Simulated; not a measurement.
Correlation energies from several functionals, in hartree. Species: Tc [Kr] 4d5 5s2; Zn [Ar] 3d10 4s2. All-electron calculation, non-relativistic Kohn-Sham, PBE, spin-polarised, spherical densities, point nucleus. Program: a radial shooting solver on a logarithmic mesh with Libxc functionals. Every spin shell is full or empty, so the densities are truly spherical. Functionals are evaluated on that one density, not self-consistently.

functional       Tc       Zn
PW92        -3.9374  -2.6529
VWN5        -3.9554  -2.6653
PZ          -3.9298  -2.6488
Chachiyo    -3.8782  -2.6119
PBE         -2.1461  -1.4010
PBEsol      -2.4443  -1.6077
LYP         -2.0792  -1.4303
PW91        -2.3253  -1.5212
AM05        -3.6544  -2.4416
B95         -2.5959  -1.6757
Tao-Mo      -2.0637  -1.3362

Cost: of two timed runs behind this, the shorter needed 0.16 s of wall time and the longer 0.17 s, on one thread (processor not recorded).
